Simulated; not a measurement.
Computed with an electronic-structure code on PBE0-D4/def2-TZVP structures; ΔE is electronic, products minus reactants. CBS: MP2 limit from def2 TZ/QZ plus the TZ coupled-cluster correction, frozen cores. This one scheme is used for every species. DFT in def2-TZVPP. B3LYP here is the variant with VWN-RPA as its local correlation; programs differ in this. HSE06 is defined as in plane-wave codes. One conformer a species, not always the lowest.

Consider the ligand exchange at the Al–N bond: `C[N](C)[Al]([OH])[OH]` + NH₃ → `[NH2][Al]([OH])[OH]` + `CNC`.

| level | ΔE (kcal/mol) | difference from CCSD(T)/CBS |
| --- | --- | --- |
| LDA (SPW92) | -0.4 | 0.5 |
| PBE-D4 | -0.5 | 0.4 |
| revPBE-D4 | -0.4 | 0.5 |
| BLYP-D4 | -0.4 | 0.5 |
| r2SCAN-D4 | -1.0 | -0.1 |
| B97M-V | -0.8 | 0.1 |
| PBE0-D4 | -0.9 | 0.0 |
| B3LYP-D4 | -0.8 | 0.1 |
| HSE06-D4 | -0.9 | 0.0 |
| CAM-B3LYP-D4 | -1.4 | -0.5 |
| ωB97X-V | -1.3 | -0.4 |
| ωB97M-V | -1.2 | -0.3 |
| B2PLYP | -1.7 | -0.8 |
| PBE-QIDH | -1.4 | -0.5 |
| PBE | -1.6 | -0.7 |
| revPBE | -2.3 | -1.4 |
| BLYP | -2.5 | -1.6 |
| PBE0 | -1.9 | -1.0 |
| B3LYP | -2.5 | -1.6 |
| r2SCANh | -1.5 | -0.6 |
| r2SCAN0 | -1.7 | -0.8 |
| HSE06 | -1.9 | -1.0 |
| BHLYP | -2.8 | -1.9 |
| CAM-B3LYP | -2.5 | -1.6 |
| LC-ωPBE | -2.3 | -1.4 |
| RPA@PBE/def2-TZVPP | -0.3 | 0.6 |
| HF/def2-SVP | -2.9 | -2.0 |
| MP2/def2-SVP | 0.0 | 0.9 |
| CCSD/def2-SVP | -0.4 | 0.5 |
| CCSD(T)/def2-SVP | 0.1 | 1.0 |
| HF/def2-TZVPP | -3.9 | -3.0 |
| MP2/def2-TZVPP | -0.3 | 0.6 |
| SCS-MP2/def2-TZVPP | -0.9 | 0.0 |
| CCSD/def2-TZVPP | -1.2 | -0.3 |
| CCSD(T)/def2-TZVPP | -0.6 | 0.3 |
| HF/def2-QZVPP | -4.0 | -3.1 |
| MP2/def2-QZVPP | -0.6 | 0.3 |
| SCS-MP2/def2-QZVPP | -1.1 | -0.2 |
| MP2/CBS(def2) | -0.7 | 0.2 |
| CCSD/CBS(def2) | -1.5 | -0.6 |
| CCSD(T)/CBS | -0.9 | 0 |

Problem. What do rigid-rotor, harmonic-oscillator terms from PBE0-D4/def2-TZVP frequencies (298.15 K, 1 bar) make of the CCSD(T)/CBS value? (An estimate is asked.)

Solution. The calculation gave: ΔZPE = +0.8 kcal/mol, ΔH = -0.8 kcal/mol, ΔS = 17 J/(mol·K), ΔG = -2.0 kcal/mol.

Largest T1 diagnostic among the species: 0.011.

The D4 term adds +1.7 kcal/mol with B3LYP and +1.0 kcal/mol with PBE0; it sums over pairs of atoms, weighted by their polarisabilities, and B3LYP, whose exchange is more repulsive, gets the larger term. Leaving LDA and LC-ωPBE aside and taking each functional with its dispersion term where it has one, the values spread over 1.3 kcal/mol, from B2PLYP to revPBE-D4. LDA lies +1.2 kcal/mol from PBE without D4.

CCSD(T)/CBS has its own doubt, a few kJ/mol and more with outer-core shells, so smaller differences from it don't rank the levels.

Wall-clock times of runs on species here (4 to 14 atoms): LC-wPBE/def2-TZVPP single point (2 runs), 0.75 to 2.1 s each; PBE-D4/def2-TZVPP single point (4 runs), 1.1 to 2.3 s each; CAM-B3LYP-D4/def2-TZVPP single point (4 runs), 0.56 to 3.1 s each; B97M-V/def2-TZVPP single point (4 runs), 1.2 to 7 s each; MP2/def2-QZVPP single point (3 runs), 5.5 to 21 s each; PBE0-D4/def2-TZVP vibrational analysis (4 runs), 7.5 s to 2.7 min each. They ran on 2 to 4 threads of AMD EPYC 7R13 or Intel Xeon 6975P-C (where recorded). Some hosts were shared, and the program was a development build.
